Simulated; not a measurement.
Hs19+, 89 electrons, occupied as [Hg] 5f(5/2: 5, 7/2: 2) 6p(1/2: 2, 3/2: 0) (not the ground configuration).

Method: Dirac Kohn-Sham, PBE, spin-unpolarised, spherical densities, finite nucleus; Fermi nuclear charge, rms radius 5.97 fm (estimated from 0.836 A^(1/3) + 0.57 fm); computed with a radial shooting solver on a logarithmic mesh with Libxc functionals.

Energy parts (eV):
| part | energy |
|---|---|
| total | -1162975.87 |
| kinetic | 1598260.14 |
| electron-nucleus | -3125629.09 |
| Hartree | 381673.95 |
| exchange-correlation | -17280.87 |

Orbitals (lengths in bohr, moments of r in powers of bohr; r(max) is where P^2 peaks):
orbital  occ.  eigenvalue (eV)    r(max)  <1/r>  small-component weight
1s1/2       2        -173897.0  0.005810  169.8                1.88e-01
2s1/2       2        -35048.09   0.03715  44.90                4.59e-02
2p1/2       2        -34098.89   0.02481  45.29                4.64e-02
2p3/2       4        -25267.57   0.03611  27.52                3.59e-02
3s1/2       2        -9600.275    0.1064  15.89                1.61e-02
3p1/2       2        -9141.592   0.09709  15.89                1.61e-02
3p3/2       4        -7023.934    0.1191  11.16                1.30e-02
3d3/2       4        -6304.518   0.09031  11.06                1.29e-02
3d5/2       6        -5926.181   0.09579  10.30                1.23e-02
4s1/2       2        -2979.835    0.2354  6.793                6.20e-03
4p1/2       2        -2758.558    0.2298  6.708                6.12e-03
4p3/2       4        -2162.517    0.2703  5.096                4.93e-03
4d3/2       4        -1816.832    0.2563  4.929                4.71e-03
4d5/2       6        -1716.696    0.2670  4.659                4.45e-03
4f5/2       6        -1262.852    0.2193  4.442                4.11e-03
4f7/2       8        -1233.749    0.2238  4.341                4.00e-03
5s1/2       2        -1042.065    0.4701  3.154                2.33e-03
5p1/2       2        -944.7019    0.4754  3.055                2.23e-03
5p3/2       4        -773.8260    0.5504  2.446                1.78e-03
5d3/2       4        -629.4678    0.5694  2.263                1.58e-03
5d5/2       6        -603.4452    0.5903  2.160                1.49e-03
5f5/2       5        -430.4126    0.6295  1.869                1.16e-03
5f7/2       2        -424.3916    0.6397  1.835                1.13e-03
6s1/2       2        -461.6699    0.8958  1.563                8.64e-04
6p1/2       2        -422.1810    0.9292  1.491                8.06e-04
6p3/2       0        -370.4192     1.059  1.261                6.71e-04

The highest occupied level is 6p1/2 at -422.18 eV. The electron density at the nucleus is 2.461e+07 e/bohr^3. The density falls to 0.001 e/bohr^3 at r = 1.94 bohr. Summed over all electrons, <r^2> = 17.41 bohr^2, which gives a Langevin (diamagnetic) susceptibility term of -13.8 x 10^-6 cm^3/mol.

Time and hardware: the calculation behind this took 0.2 s on one thread (processor not recorded).
